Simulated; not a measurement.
Coupled-cluster diagnostics for Cd(OMe)2 (C2H6CdO2).

Geometry of the singlet (B3LYP-D4/def2-SVP):

```
atom    x (Å)    y (Å)    z (Å)
 Cd1   0.0003   0.0051   0.0017
  O2   1.3263   0.4909  -1.3803
  C3   0.9787   0.9262  -2.6658
  H4   0.3958   0.1833  -3.2509
  H5   1.9085   1.1165  -3.2360
  H6   0.4003   1.8745  -2.6782
  O7  -1.3257  -0.4804   1.3838
  C8  -0.9787  -0.9274   2.6653
  H9  -0.3930  -1.8713   2.6698
 H10  -1.9088  -1.1312   3.2305
 H11  -0.4035  -0.1862   3.2601
```

In the def2 sets Cd takes a core potential; there is no spin–orbit coupling. Correlated methods freeze 4 core orbitals; core or outer-core shells of Cd are correlated, in sets that lack core-valence functions.

Problem. Estimate the CCSD(T) correlation energy, the shares of MP2 and (T), T1 and the reference's ⟨S²⟩ for: charge 0, singlet, own geometry in def2-SVP; charge 1, doublet, vertical in def2-SVP; and the rough time on 4 threads of Arm Neoverse V1 on a shared host.

Solution. 
| state | basis | correlation (eV) | MP2 share (%) | (T) share (%) | T1 | ⟨S²⟩ (pure) | wall time |
| --- | --- | --- | --- | --- | --- | --- | --- |
| charge 0, singlet, own geometry | def2-SVP | -29.493 | 95.4 | 2.5 | 0.018 | 0.00 (0.00) | 20 s |
| charge 1, doublet, vertical | def2-SVP | -28.406 | 93.8 | 2.6 | 0.031 | 0.76 (0.75) | 98 s |
Customary marks for T1 are 0.02 (closed shells), 0.045 (open shells) and about 0.05 (3d metals). T1 exceeds 0.02 in 1 of 2 rows and 0.045 in 0; the higher it lies, the less the single-reference result can be trusted.
